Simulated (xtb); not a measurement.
xtb input:

```bash
xtb mol.xyz --gfn 2 --ohess tight --chrg 0 --uhf 0
```
mol.xyz:
```
21

C      2.94041109     0.66351611    -0.13326287
C      1.96579647    -0.34573594     0.44727522
C      0.60075389     0.24762240     0.58806394
C     -0.49965858     0.02554581    -0.12324898
C     -0.46655353    -0.86773903    -1.31684839
C     -1.76845719     0.74826816     0.20483288
C     -2.85785218    -0.22584621     0.72821223
H      3.93649531     0.23772693    -0.25369281
H      3.02848558     1.60580322     0.49168446
H      2.65223180     0.92106879    -1.19268214
H      2.32532291    -0.64281474     1.48522372
H      1.99665143    -1.24540607    -0.14039686
H      0.53830437     0.99150316     1.38438443
H     -1.05566887    -1.80947528    -1.08995023
H      0.49297636    -1.20927841    -1.69801517
H     -0.96240899    -0.39049345    -2.15068411
H     -1.65914684     1.52695719     0.93525849
H     -2.16811264     1.21159802    -0.70204484
H     -3.07890271    -1.00467207    -0.03528135
H     -3.71135180     0.34759794     0.97913134
H     -2.43415069    -0.69779456     1.63287942
```

**Question.** Predict the final energy.

**Answer.** -22.10820 Eh (GFN2-xTB).
